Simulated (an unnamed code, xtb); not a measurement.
**C2H10AlGeN: which of two structures lies lower**

Structure X is `[CH3][Al]([NH2])[CH2][GeH3]`, a singlet and structure Y is a singlet given by its coordinates. Both are isolated molecules in the gas phase, relaxed with B3LYP-D3(BJ)/def2-SVP; the shapes shown needn't be the lowest conformers.

X (Å):

```yaml
atoms:
  - { symbol: C, position_ang: [-1.8668, -2.0684, -2.9585] }
  - { symbol: C, position_ang: [0.3641, 0.2732, -1.8404] }
  - { symbol: Al, position_ang: [-1.2844, -0.2067, -2.7857] }
  - { symbol: Ge, position_ang: [0.3167, -0.1742, 0.0739] }
  - { symbol: N, position_ang: [-2.3046, 1.1002, -3.4333] }
  - { symbol: H, position_ang: [-1.0766, -2.7019, -3.3979] }
  - { symbol: H, position_ang: [-2.0870, -2.4949, -1.9635] }
  - { symbol: H, position_ang: [-2.7718, -2.1861, -3.5767] }
  - { symbol: H, position_ang: [-2.0931, 2.0928, -3.3874] }
  - { symbol: H, position_ang: [-3.1942, 0.9638, -3.9050] }
  - { symbol: H, position_ang: [1.2218, -0.2759, -2.2682] }
  - { symbol: H, position_ang: [0.5867, 1.3500, -1.9302] }
  - { symbol: H, position_ang: [1.6157, 0.2385, 0.8059] }
  - { symbol: H, position_ang: [-0.8693, 0.5432, 0.7629] }
  - { symbol: H, position_ang: [0.1193, -1.6964, 0.2617] }
```

Y (Å):

```yaml
atoms:
  - { symbol: C, position_ang: [-0.7276, -1.3836, -1.5498] }
  - { symbol: C, position_ang: [1.4941, 0.7047, -0.0218] }
  - { symbol: Al, position_ang: [-0.2846, -0.1293, -0.1025] }
  - { symbol: Ge, position_ang: [-1.8129, 0.4444, 1.7618] }
  - { symbol: N, position_ang: [0.5233, 1.6120, -0.7829] }
  - { symbol: H, position_ang: [-1.7265, -1.1832, -1.9735] }
  - { symbol: H, position_ang: [-0.7391, -2.4260, -1.1860] }
  - { symbol: H, position_ang: [0.0042, -1.3383, -2.3751] }
  - { symbol: H, position_ang: [-1.7905, -0.5498, 2.9534] }
  - { symbol: H, position_ang: [-3.3099, 0.5677, 1.3677] }
  - { symbol: H, position_ang: [-1.4475, 1.8227, 2.3881] }
  - { symbol: H, position_ang: [2.3134, 0.3886, -0.6808] }
  - { symbol: H, position_ang: [1.8968, 1.2171, 0.8605] }
  - { symbol: H, position_ang: [0.3512, 2.5080, -0.3279] }
  - { symbol: H, position_ang: [0.7850, 1.7883, -1.7527] }
```

Close contacts (Å): C1–Al3 1.97, C2–Al3 1.97, C2–N5 1.53, Al3–Ge4 2.48, Al3–N5 2.04, C1–H6 1.10, C1–H7 1.10, C1–H8 1.10, C2–H12 1.10, C2–H13 1.10, Ge4–H9 1.55, Ge4–H10 1.55, Ge4–H11 1.56, N5–H14 1.02, N5–H15 1.02.

Problem. Estimate E(Y) − E(X) at the level CCSD(T)/def2-SVP + ΔMP2/def2-TZVPP.

Solution. Calculated at CCSD(T)/def2-SVP + ΔMP2/def2-TZVPP: E(Y) − E(X) = +28.4 kcal/mol, so structure X lies lower.

Level by level:

```
                             level               geometry  E(Y) − E(X) (kcal/mol)  departure from the last row (kcal/mol)  job, with rough time for the two
             B3LYP-D3(BJ)/def2-SVP  B3LYP-D3(BJ)/def2-SVP                     +24.4                                    −3.9             optimisation, 4.7 min
                       HF/def2-SVP  B3LYP-D3(BJ)/def2-SVP                     +28.2                                    −0.2           part of the CCSD(T) run
                      MP2/def2-SVP  B3LYP-D3(BJ)/def2-SVP                     +27.3                                    −1.1           part of the CCSD(T) run
                  CCSD(T)/def2-SVP  B3LYP-D3(BJ)/def2-SVP                     +24.6                                    −3.7                      single point
CCSD(T)/def2-SVP + ΔMP2/def2-TZVPP  B3LYP-D3(BJ)/def2-SVP                     +28.4                                                     single point, 2.1 min
```

The levels shown agree on the order. The largest departure from CCSD(T)/def2-SVP + ΔMP2/def2-TZVPP is that of B3LYP-D3(BJ)/def2-SVP, 3.9 kcal/mol. Levels run at GFN2-xTB geometries aren't shown. The last row adds to CCSD(T) the change of the MP2 difference between the two basis sets, here +3.7 kcal/mol, a large step that makes the value less sure.

With thermal terms from frequencies at re-optimised GFN2-xTB minima (ideal gas, soft modes damped towards free rotors, one conformer each, 298.15 K, 1 atm): the zero-point term adds +1.4 kcal/mol; ΔH is +29.6 and ΔG +29.8 kcal/mol.

The correlated steps freeze 17 core orbitals; the filled d shell of Ge is correlated, in a basis made for valence electrons. Run with the unnamed code, xtb 6.7.1; the last row on 2 threads of Arm Neoverse V1 on a shared host.
